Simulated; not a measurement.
Input (wB97M-V/def2-TZVPD):

Input:
```yaml
crystal:
  periodic: [false, false, false]
  atoms:
    - {symbol: C, position_ang: [-0.74598462, 0.07954784, 0.23255547]}
    - {symbol: F, position_ang: [0.73298763, -0.10811036, -0.07052530]}
    - {symbol: H, position_ang: [-0.92133566, 1.08748682, -0.22113066]}
    - {symbol: H, position_ang: [-1.19964527, -0.59178060, -0.53947446]}
basis:
  gaussian:
    orbitals: def2-TZVPD
hamiltonian:
  xc: {name: wB97M-V}
total_charge: -1
output: {forces: true}
```

End of the output:

```
mean field: 0.28 GiB planned
mean field evaluation 1: about -3781.0625 eV, gradient 4.8e1 eV
mean field evaluation 2: about -3780.3956 eV, gradient 5.9e1 eV
mean field evaluation 4: about -3784.7170 eV, gradient 7.9e-1 eV
mean field evaluation 8: about -3784.7276 eV, gradient 6.2e-2 eV
mean field evaluation 16: about -3784.7225 eV, gradient 1.6e-4 eV
mean field -3784.72251649 eV, -139.0859871040 hartree, gradient 6.4e-5 eV, S^2 0.000000; 0 other end points of the search recorded, 0 dependent functions left out
the calculation of the forces begins
reference -3784.72256150 eV, -139.0859887582 hartree; 9, 9 occupied and 86, 86 virtual orbitals, 473 factors
Total energy: -3784.72256150 eV, -139.0859887582 hartree
Atom 0 at    -0.745985     0.079548     0.232555 Å, force     0.056850     0.048597    -0.306050 eV/Å
Atom 1 at     0.732988    -0.108110    -0.070525 Å, force    -0.175180     0.020910     0.042849 eV/Å
Atom 2 at    -0.921336     1.087487    -0.221131 Å, force     0.040307    -0.148540     0.110030 eV/Å
Atom 3 at    -1.199645    -0.591781    -0.539474 Å, force     0.078023     0.079033     0.153171 eV/Å
Dipole moment:     0.321480     0.031129    -0.445256 e Å
```
